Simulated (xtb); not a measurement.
HCl2OZr, charge +2, doublet, at a GFN2-xTB geometry of the parent state (such geometries of metal compounds can be far from the true shape) (the multiplicity is a formal guess).

xtb was given this input:
```
$ xtb mol.xyz --gfn 0 --chrg 2 --uhf 1 --json

# file mol.xyz
5

Zr     0.27320782    -0.10491578     0.18567187
Cl    -1.68830547    -1.18329808    -0.07459920
Cl     0.09185811     1.79635712    -1.01034545
O      1.71735808    -0.65949052     1.16711550
H      2.47242749    -0.94944817     1.68026021
```

### Question
Predict the partial charges in atom order from GFN0-xTB run with xtb.

### Answer
Zr1 1.51, Cl2 0.19, Cl3 0.19, O4 -0.61, H5 0.72

### Question
What is the computed total energy (GFN0-xTB)?

### Answer
-10.3101 Eh
